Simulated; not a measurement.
The gradient vanishes at this geometry of [SeH3]+ (point group D3h).

```xyz
4

Se     0.0000     0.0000     0.0000
H     -0.7252     0.0000     1.2560
H     -0.7252     0.0000    -1.2560
H      1.4502     0.0000     0.0000
```
Charge +1, spin multiplicity 1.

Q: A frequency calculation with frozen-core CCSD(T)/def2-TZVP, restricted as run follows. What does it show?

A: First-order saddle, 1132i cm⁻¹. Harmonic wavenumbers (cm⁻¹): 1132i, 940, 940, 2482, 2557, 2557. The lowest imaginary mode moves mainly H2, H3, H4. Stepping along it and relaxing lowers the energy by 159.1 kJ/mol: the bonds are kept, in a shape that is pyramidal, angles summing to 279° (that point against this one: sorted bond angles differing by up to 27°), and the point group is then C3v (minimum).
